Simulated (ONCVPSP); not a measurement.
Fe (Z = 26) ONCV: all-electron and pseudo phase curves

* Element: iron (Fe)
* Generator: ONCVPSP 4.0.1
* Type: optimised norm-conserving Vanderbilt (ONCV)
* Functional: PBE
* Relativity: scalar-relativistic
* Frozen core: [Ar]
* Valence charge: 8
* Reference configuration: 3d6 4s2
* Partial waves: 4s: rc 2.30 bohr, ncon 3, nbas 6, qcut 2.6 1/bohr, 1 projector; p scattering state at 0.45 Ha: rc 2.20 bohr, ncon 4, nbas 8, qcut 3.7 1/bohr, 1 projector; 3d: rc 1.10 bohr, ncon 4, nbas 9, qcut 12.9 1/bohr, 2 projectors, debl 1 Ha
* Local potential: polynomial inside 0.85 bohr (lpopt 5, dvloc0 0 Ha)
* Core correction: Teter function, fcfact 3.25, rcfact 1.4

The phase is arctan(r·R′/R) of the radial function R(r), unwrapped; energies in Ha, scanned from -2 to 5 Ha. A pole is an energy at which the radial function vanishes at the test radius. The pseudo phase is shifted by a multiple of π to meet the all-electron one at the reference energy, and phase errors are pseudo minus all-electron; the curves can meet again beyond the range given. Levels narrower than the energy grid can be missing from the lists of poles.

Task: For each channel, where are the poles, and over which energies does the pseudopotential scatter like the atom?

Result:

```json
{"channel": "s", "radius (bohr)": "2.33", "reference energy (Ha)": "-0.19", "poles, all-electron": "1.22", "poles, pseudo": "0.94, 2.96", "unbroken range about the reference energy with phases within 0.05 rad": "below 0.9", "phase error 1 Ha above the reference energy (rad)": "-0.041"}
{"channel": "p", "radius (bohr)": "2.24", "reference energy (Ha)": "0.45", "poles, all-electron": "2.05", "poles, pseudo": "-1.26, 1.95", "unbroken range about the reference energy with phases within 0.05 rad": "-1.1 to 2.7", "phase error 1 Ha above the reference energy (rad)": "-0.007"}
{"channel": "d", "radius (bohr)": "1.12", "reference energy (Ha)": "-0.28", "poles, all-electron": "1.65", "poles, pseudo": "1.65", "unbroken range about the reference energy with phases within 0.05 rad": "the whole range", "phase error 1 Ha above the reference energy (rad)": "-0.000"}
```

Note: ghosts flagged at negative energy: s at -196.6 eV, p at -34.7 eV; no localised positive-energy state flagged. A true bound ghost makes a file unfit for plane-wave use.

Phases in the p channel:

| E (Ha) | all-electron | pseudo |
| --- | --- | --- |
| -1.98 | 1.333 | 4.388 |
| -1.62 | 1.252 | 4.320 |
| -1.26 | 1.177 | 1.536 |
| -0.90 | 1.062 | 1.080 |
| -0.54 | 0.847 | 0.847 |
| -0.18 | 0.347 | 0.341 |
| 0.18 | -0.525 | -0.528 |
| 0.54 | -1.067 | -1.068 |
| 0.90 | -1.301 | -1.303 |
| 1.26 | -1.423 | -1.428 |
| 1.62 | -1.501 | -1.511 |
| 1.98 | -1.560 | -1.576 |
| 2.34 | -1.611 | -1.638 |
| 2.70 | -1.662 | -1.713 |
| 3.06 | -1.724 | -1.830 |
| 3.42 | -1.812 | -2.111 |
| 3.78 | -1.976 | -3.225 |
| 4.14 | -2.425 | -4.203 |
| 4.50 | -3.602 | -4.447 |
| 4.86 | -4.226 | -4.547 |

The ONCVPSP run behind this needed 4.1 s of wall time on one thread (processor not recorded).
